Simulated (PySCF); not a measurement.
Al(H)3(HNMe2) (C2H10AlN), SMILES CNC.[AlH3] (of its parts, which are bonded in the computed structure), neutral, multiplicity 1.

Geometry optimised at PBE0-D3(BJ)/def2-SVP. The structure was generated by enumeration; whether it is a known compound was not checked.

Computed with PBE/def2-TZVP (PySCF).

The molecule is in vacuum.

Computed frontier levels, gap, dipole moment and polarisability:
```yaml
highest_occupied_level: -6.11 eV
lowest_empty_level: -0.69 eV
orbital_gap: 5.42 eV
dipole_moment: 1.087 e·Å
quadrupole, principal values (traceless, Buckingham form, about the centre of nuclear charge): -2.98, 1.29, 1.69 D·Å
mean_static_polarisability: 67.7 bohr³ (10.03 Å³)
polarisability_principal_values: 61.4, 68.7, 72.8 bohr³
```
